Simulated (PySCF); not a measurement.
Isomers of C2H5NSi. Gas-phase values, no solvent. One relaxed conformer stands for each flexible species; it need not be the lowest. Strings in code marks are SMILES.

All values below come from B3LYP-D3(BJ)/def2-TZVP (PySCF). All candidates: neutral, multiplicity 1. B3LYP has the VWN-RPA correlation part, as in Gaussian. Excitations are Tamm–Dancoff values on a coarser integration grid. The basis has no diffuse functions, so Rydberg states are missing or too high.

```
Quantity              Result
-------------------  -------
dipole moment         2.90 D
T1 excitation (TDA)  4.63 eV
HOMO–LUMO gap        6.43 eV
```

Which member has these values?
(A) `N#CC[SiH3]`
(B) `C#CN[SiH3]`
(C) `NC#C[SiH3]`
(D) `C1=[SiH]CN1`

C, `NC#C[SiH3]`. The others give `C1=[SiH]CN1`: 3.61 D, 1.90 eV, 3.76 eV; `C#CN[SiH3]`: 1.40 D, 4.91 eV, 6.12 eV; `N#CC[SiH3]`: 4.03 D, 6.31 eV, 8.46 eV
